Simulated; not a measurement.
System: HCl$_{2}$ (charge -1, singlet). It need not be the lowest isomer of its formula. 
Structure (B3LYP-D3(BJ)/def2-TZVP minimum search):
```
Cl
H 1 1.5741
Cl 2 1.5741 1 180.00
```
Charge -1, spin multiplicity 1.

Basis-set convergence of Hartree-Fock and CCSD(T) correlation energies (hartree) with the program. Cores are frozen in the correlated levels unless marked. No spin-orbit coupling. Non-relativistic.

```
basis        functions       E(HF)  E(corr, CCSD(T))
-----------  ---------  ----------  ----------------
def2-SVPD           62  -919.39212          -0.36233
def2-TZVPPD        119  -919.68769          -0.47511
def2-QZVPPD        191  -919.71182          -0.51629
```

Extrapolating the two largest sets (X = 3 and 4) as X^-3: E(corr) = (64·(-0.51629) - 27·(-0.47511))/37 = -0.5463 Eh, an estimate of the basis-set limit. The largest set recovers 94.5 % of it, the smallest 66.3 %.
